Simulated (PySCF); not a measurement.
C3H8N, charge -1, singlet, at a GFN2-xTB geometry (a state made from the parent by changing its charge) (in this run its highest filled SCF level lies above zero, so its values depend strongly on the basis, on diffuse functions most of all); CASSCF(6,6)/STO-3G (PySCF).

The PySCF input:
```python
from pyscf import gto, scf, mcscf, mp
import numpy

mol = gto.M(
    atom='''
C    -1.057842    0.883506    0.434997
C    -0.058201   -0.087551   -0.355891
C     1.369552    0.344883    0.027329
N    -0.202549   -1.436210   -0.141623
H    -0.865423    1.938270    0.213502
H    -0.948331    0.718758    1.507029
H    -2.086520    0.652103    0.155866
H    -0.203757    0.295872   -1.470235
H     1.532226    1.410437   -0.157154
H     1.538409    0.134569    1.082129
H     2.089734   -0.229599   -0.552031
H    -1.159548   -1.711973   -0.426350
''',
    basis='sto-3g',
    charge=-1,
    spin=0,
    verbose=4,
)

mf = scf.RHF(mol)
mf.kernel()
mc = mcscf.CASSCF(mf, 6, 6)
mc.fix_spin_(ss=0.0)
noons, natorbs = mcscf.addons.make_natural_orbitals(mp.MP2(mf).run())
mc.kernel(natorbs)
occ = numpy.linalg.eigvalsh(mc.fcisolver.make_rdm1(mc.ci, mc.ncas, mc.nelecas))[::-1]
ss = mc.fcisolver.spin_square(mc.ci, mc.ncas, mc.nelecas)[0]
print('natural occupations', occ.round(4), ' <S^2>', round(ss, 4))
```

The log (banner, timings and long lists left out):

```
PySCF version 2.14.0

[INPUT] verbose = 4
[INPUT] num. atoms = 12
[INPUT] num. electrons = 34
[INPUT] charge = -1
[INPUT] spin (= nelec alpha-beta = 2S) = 0
[INPUT] symmetry False subgroup None
[INPUT] Mole.unit = angstrom
[INPUT] Symbol           X                Y                Z      unit          X                Y                Z       unit  Magmom
[...]
nuclear repulsion = 126.467984972799
number of shells = 20
number of NR pGTOs = 84
number of NR cGTOs = 28
basis = sto-3g
ecp = {}

******** <class 'pyscf.scf.hf.RHF'> ********
method = RHF
initial guess = minao
damping factor = 0
level_shift factor = 0
DIIS = <class 'pyscf.scf.diis.CDIIS'>
diis_start_cycle = 1
diis_space = 8
diis_damp = 0
SCF conv_tol = 1e-09
SCF conv_tol_grad = None
SCF max_cycles = 50
direct_scf = True
direct_scf_tol = 1e-13
Set gradient conv threshold to 3.16228e-05
Initial guess from minao.
init E= -170.855974292775
[...]
cycle= 1 E= -170.23092178639  delta_E= 0.625  |g|= 0.563  |ddm|= 4.04
[...]
cycle= 2 E= -170.340978050795  delta_E= -0.11  |g|= 0.117  |ddm|= 0.996
[...]
cycle= 3 E= -170.346300293528  delta_E= -0.00532  |g|= 0.0309  |ddm|= 0.233
[...]
cycle= 4 E= -170.346733886518  delta_E= -0.000434  |g|= 0.00791  |ddm|= 0.0583
[...]
cycle= 5 E= -170.346775735761  delta_E= -4.18e-05  |g|= 0.00189  |ddm|= 0.0216
[...]
cycle= 6 E= -170.346778574403  delta_E= -2.84e-06  |g|= 0.000278  |ddm|= 0.00679
[...]
cycle= 7 E= -170.346778629707  delta_E= -5.53e-08  |g|= 7.14e-05  |ddm|= 0.000879
[...]
cycle= 8 E= -170.346778633615  delta_E= -3.91e-09  |g|= 1.55e-05  |ddm|= 0.000248
[...]
cycle= 9 E= -170.346778633804  delta_E= -1.88e-10  |g|= 1.93e-06  |ddm|= 6.34e-05
[...]
Extra cycle  E= -170.346778633806  delta_E= -2.56e-12  |g|= 7.19e-07  |ddm|= 4.02e-06
converged SCF energy = -170.346778633806

******** <class 'pyscf.mp.mp2.RMP2'> ********
nocc = 17, nmo = 28
E(RMP2) = -170.542660192266  E_corr = -0.195881558460314
E(SCS-RMP2) = -170.56201159825  E_corr = -0.215232964444203
E_corr(same-spin) = -0.0228748912017387
E_corr(oppo-spin) = -0.173006667258575

******** <class 'pyscf.mcscf.mc1step.CASSCF'> ********
CAS (3e+3e, 6o), ncore = 14, nvir = 8
max_cycle_macro = 50
max_cycle_micro = 4
conv_tol = 1e-07
conv_tol_grad = None
orbital rotation max_stepsize = 0.02
orbital rotation threshold for CI restart = 0.01
augmented hessian ah_max_cycle = 30
augmented hessian ah_conv_tol = 1e-12
augmented hessian ah_linear dependence = 1e-14
augmented hessian ah_level shift = 1e-08
[...]
CASCI E = -170.377006860862  S^2 = 0.0000000
[...]
macro iter   9 ( 21 JK    4 micro), CASSCF E = -170.401029810026  dE = -1.04633530e-05  S^2 = 0.0000000
               |grad[o]|=0.00494  |grad[c]|=0.0077  |ddm|=0.00282  |maxRot[o]|=0.00369
macro iter  10 ( 21 JK    4 micro), CASSCF E = -170.401037342212  dE = -7.53218646e-06  S^2 = 0.0000000
               |grad[o]|=0.00495  |grad[c]|=0.00757  |ddm|=0.00272  |maxRot[o]|=0.00326
macro iter  11 ( 21 JK    4 micro), CASSCF E = -170.401041857319  dE = -4.51510670e-06  S^2 = 0.0000000
               |grad[o]|=0.0049  |grad[c]|=0.00749  |ddm|=0.0027  |maxRot[o]|=0.0031
macro iter  12 ( 21 JK    4 micro), CASSCF E = -170.401043733560  dE = -1.87624059e-06  S^2 = 0.0000000
               |grad[o]|=0.00487  |grad[c]|=0.00743  |ddm|=0.00267  |maxRot[o]|=0.0027
macro iter  13 ( 21 JK    4 micro), CASSCF E = -170.401044003267  dE = -2.69707783e-07  S^2 = 0.0000000
               |grad[o]|=0.00485  |grad[c]|=0.00739  |ddm|=0.00266  |maxRot[o]|=0.00238
macro iter  14 ( 21 JK    4 micro), CASSCF E = -170.401043276150  dE =  7.27117708e-07  S^2 = 0.0000000
               |grad[o]|=0.00484  |grad[c]|=0.00736  |ddm|=0.00264  |maxRot[o]|=0.00204
macro iter  15 ( 21 JK    4 micro), CASSCF E = -170.401475655221  dE = -4.32379072e-04  S^2 = 0.0000000
               |grad[o]|=0.00484  |grad[c]|=0.00479  |ddm|=0.00228  |maxRot[o]|=0.048
macro iter  16 ( 19 JK    4 micro), CASSCF E = -170.401838766559  dE = -3.63111338e-04  S^2 = 0.0000000
               |grad[o]|=0.00344  |grad[c]|=0.00263  |ddm|=0.000445  |maxRot[o]|=0.0657
macro iter  17 ( 11 JK    3 micro), CASSCF E = -170.401926867266  dE = -8.81007074e-05  S^2 = 0.0000000
               |grad[o]|=0.00153  |grad[c]|=0.00266  |ddm|=0.000926  |maxRot[o]|=0.0455
macro iter  18 (  3 JK    1 micro), CASSCF E = -170.401928328208  dE = -1.46094143e-06  S^2 = 0.0000000
               |grad[o]|=0.000189  |grad[c]|=0.00041  |ddm|=7.37e-05  |maxRot[o]|=0.00611
macro iter  19 (  1 JK    1 micro), CASSCF E = -170.401928328818  dE = -6.10583584e-10  S^2 = 0.0000000
               |grad[o]|=2.15e-05  |grad[c]|=3.34e-05  |ddm|=1.08e-05  |maxRot[o]|=    0
1-step CASSCF converged in  19 macro (343 JK  69 micro) steps
CASSCF canonicalization
Density matrix diagonal elements [1.97278293 1.98192382 1.97691274 0.02212673 0.02325496 0.02299882]
CASSCF energy = -170.401928328818
CASCI E = -170.401928328818  E(CI) = -8.18952322930406  S^2 = 0.0000000
natural occupations [1.9831 1.9772 1.9715 0.0272 0.0219 0.0191]  <S^2> 0.0
```
